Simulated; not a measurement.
The structure below was handed to an optimiser as a first guess. CH5AlO (intended: SMILES C[O][AlH2]), every atom displaced at random, sigma 0.45 A.

```xyz
8

C     -0.9873     0.1246     0.0385
O     -0.4429    -1.2007    -0.2929
Al     1.7013     0.0664    -0.4078
H     -1.2714     0.1816     1.1870
H     -1.7523    -0.4144     0.1720
H     -1.5167     0.6634    -0.7455
H      2.8521    -0.6550     1.4119
H      1.4172     1.2342    -1.3633
```
Charge 0, spin multiplicity 1.

Task: Describe the outcome of relaxing it with PBE-D3(BJ)/def2-TZVP, restricted.

Result: After 15 energy evaluations the energy has fallen by 161.6 kcal/mol and the intended bonds are there. Against the start: Newly counted as bonds: O2–Al3 (2.49 → 1.71 Å), Al3–H7 (2.27 → 1.59 Å). The end point (Cs): minimum.

Final geometry:
Distances (Å): C1–O2 1.414, C1–H4 1.102, C1–H5 1.102, C1–H6 1.105, O2–Al3 1.705, Al3–H7 1.586, Al3–H8 1.595; angles (°): O2–C1–H4 109.8, O2–C1–H5 109.8, O2–C1–H6 112.7, H4–C1–H5 107.9, H4–C1–H6 108.2, H5–C1–H6 108.2, C1–O2–Al3 131.7, O2–Al3–H7 115.6, O2–Al3–H8 118.6, H7–Al3–H8 125.8.

Bonds are judged by distance (1.2 times the sum of covalent radii, 1.32 for bridging hydrogen, 1.5 where pieces are held stiffly; atoms across a flat four-ring of two O, N, S or halogen bridges, and doubly bridged s-block atoms, are not joined).

The first relaxation and Hessian took roughly 2.0 core-minutes.
